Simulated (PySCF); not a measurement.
Vertical excitations of a molecule C3H5FO2 from TDA-PBE/def2-SVPD (PySCF), as energy in eV (oscillator strength): 5.53 (0.001), 6.48 (0.053), 7.06 (0.035), 7.27 (0.007), 7.59 (0.002), 7.62 (0.014), 7.67 (0.005), 8.01 (0.031), 8.11 (0.010), 8.27 (0.031). Lowest triplet (TDA): 5.03 eV. Geometry optimised at PBE0-D3(BJ)/def2-SVP. Other conformers were not sampled.

Problem. Which structure fits?
A) O[C@@H]1[C@H](O)[C@@H]1F
B) C[C@H](F)C(=O)O
C) CC1(F)OCO1

Solution. B, C[C@H](F)C(=O)O
